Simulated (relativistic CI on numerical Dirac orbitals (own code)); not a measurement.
# Th53+: computed level list

These numbers are calculated, not measured: Dirac-Coulomb-Breit CI, KLI orbitals optimised for each configuration, model QED (radiative potential, 1s self-energy scaled to tabulated hydrogen-like ionisation energies), unscaled Slater integrals (own radial code, finite nucleus).

CI space (outside the closed core [Ar] 3d10): 4s²4p⁶4d, 4s²4p⁶4f, 4s²4p⁵4d², 4s²4p⁵4d4f, 4s4p⁶4d², 4s4p⁶4d4f, 4s²4p⁶5s, 4s²4p⁶5p, 4p⁶4d³, 4p⁵4d⁴, 4p⁵4d³4f, 4s4p⁶4f², 4s4p⁵4f³, 4p⁶4f³. Double excitations out of closed p, d and f shells are left out; levels of such configurations are missing from the list, as are those of other unlisted configurations, and high levels can miss mixing partners.

The lowest level is 4s²4p⁶4d ²D3/2, with 100 % of that term; Hund's rules for 4s²4p⁶4d give ²D with J = 3/2, in agreement.

| No. | Configuration | Term | J | E (eV) | % | Lifetime (s) | jj configuration (%) |
| --- | --- | --- | --- | --- | --- | --- | --- |
| 1 | 4s²4p⁶4d | ²D | 3/2 | 0.000 | 100 |  | 4d3/2 (100) |
| 2 | 4s²4p⁶4d | ²D | 5/2 | 54.224 | 100 | 1.12e-06 | 4d5/2 (100) |
| 3 | 4s²4p⁵4d² | ⁴D° | 3/2 | 212.231 | 38 | 2.03e-10 | 4p3/2^3 4d3/2^2 (99) |
| 4 | 4s²4p⁵4d² | ⁴D° | 1/2 | 214.104 | 81 | 4.48e-11 | 4p3/2^3 4d3/2^2 (94) |
| 5 | 4s²4p⁵4d² | ⁴F° | 5/2 | 217.156 | 34 | 7.29e-11 | 4p3/2^3 4d3/2^2 (98) |
| 6 | 4s²4p⁵4d² | ²G° | 7/2 | 218.832 | 34 | 4.48e-08 | 4p3/2^3 4d3/2^2 (100) |
| 7 | 4s²4p⁵4d² | ²P° | 3/2 | 230.257 | 32 | 3.29e-10 | 4p3/2^3 4d3/2^2 (98) |
| 8 | 4s²4p⁵4d² | ⁴D° | 5/2 | 262.417 | 48 | 1.88e-09 | 4p3/2^3 4d3/2 4d5/2 (99) |
| 9 | 4s²4p⁵4d² | ⁴G° | 9/2 | 266.406 | 70 | 9.59e-07 | 4p3/2^3 4d3/2 4d5/2 (100) |
| 10 | 4s²4p⁵4d² | ⁴F° | 7/2 | 267.531 | 41 | 6.67e-11 | 4p3/2^3 4d3/2 4d5/2 (97) |
| 11 | 4s²4p⁵4d² | ⁴D° | 3/2 | 270.411 | 46 | 3.59e-11 | 4p3/2^3 4d3/2 4d5/2 (97) |
| 12 | 4s²4p⁵4d² | ⁴P° | 5/2 | 270.988 | 38 | 7.86e-11 | 4p3/2^3 4d3/2 4d5/2 (99) |
| 13 | 4s²4p⁵4d² | ²H° | 11/2 | 272.473 | 71 | 7.14e-04 | 4p3/2^3 4d3/2 4d5/2 (99) |
| 14 | 4s²4p⁵4d² | ²G° | 7/2 | 273.411 | 45 | 3.47e-09 | 4p3/2^3 4d3/2 4d5/2 (99) |
| 15 | 4s²4p⁵4d² | ²S° | 1/2 | 276.410 | 34 | 4.43e-07 | 4p3/2^3 4d3/2 4d5/2 (99) |
| 16 | 4s²4p⁵4d² | ²F° | 7/2 | 279.808 | 34 | 3.20e-10 | 4p3/2^3 4d3/2 4d5/2 (98) |
| 17 | 4s²4p⁵4d² | ⁴D° | 5/2 | 280.368 | 45 | 7.27e-11 | 4p3/2^3 4d3/2 4d5/2 (98) |
| 18 | 4s²4p⁵4d² | ⁴S° | 3/2 | 282.229 | 35 | 2.08e-10 | 4p3/2^3 4d3/2 4d5/2 (98) |
| 19 | 4s²4p⁵4d² | ²G° | 9/2 | 283.338 | 63 | 1.55e-05 | 4p3/2^3 4d3/2 4d5/2 (99) |
| 20 | 4s²4p⁵4d² | ²F° | 5/2 | 289.048 | 53 | 2.29e-12 | 4p3/2^3 4d3/2 4d5/2 (63) |
| 21 | 4s²4p⁵4d² | ²D° | 3/2 | 299.509 | 42 | 5.92e-13 | 4p3/2^3 4d3/2 4d5/2 (96) |
| 22 | 4s²4p⁵4d² | ²P° | 1/2 | 308.209 | 73 | 4.49e-13 | 4p3/2^3 4d3/2 4d5/2 (92) |
| 23 | 4s²4p⁶4f | ²F° | 7/2 | 319.261 | 45 | 1.00e-09 | 4p3/2^3 4d5/2^2 (55) |
| 24 | 4s²4p⁵4d² | ⁴G° | 11/2 | 320.383 | 71 | 6.53e-07 | 4p3/2^3 4d5/2^2 (99) |
| 25 | 4s²4p⁵4d² | ²D° | 5/2 | 324.286 | 54 | 1.09e-10 | 4p3/2^3 4d5/2^2 (99) |
| 26 | 4s²4p⁵4d² | ⁴F° | 9/2 | 327.026 | 49 | 5.38e-07 | 4p3/2^3 4d5/2^2 (99) |
| 27 | 4s²4p⁵4d² | ²P° | 1/2 | 332.515 | 58 | 3.04e-11 | 4p3/2^3 4d5/2^2 (99) |
| 28 | 4s²4p⁶4f | ²F° | 5/2 | 333.320 | 62 | 3.14e-13 | 4f5/2 (62) |
| 29 | 4s²4p⁵4d² | ²F° | 7/2 | 334.735 | 40 | 3.16e-11 | 4p3/2^3 4d5/2^2 (78) |
| 30 | 4s²4p⁵4d² | ²P° | 3/2 | 345.717 | 57 | 2.07e-09 | 4p3/2^3 4d5/2^2 (99) |

Energies count from the lowest computed level; ° marks odd parity; lifetimes are radiative, by E1, M1, E2, M2, E3 decay to levels of this space only. Filled j subshells are mostly left out of the jj labels.

The mean weight of the leading LS term, summed over parents, in these 30 levels is 53 %, and that of the leading jj configuration (from the same eigenvectors) 94 %, so jj coupling describes them better and the LS labels are nominal.

At this charge energies of transitions that change n are usually good to better than 1 %, and those within a shell (Δn = 0) to a few per cent.

LS names give the leading component of a level, which can be under half, so a name can repeat, a term be missing and a line seem to break the LS rules.

Time and hardware: the calculation behind this needed 1.7 s of wall time on one thread of Arm Neoverse V1. The host was shared, so the time is rough.
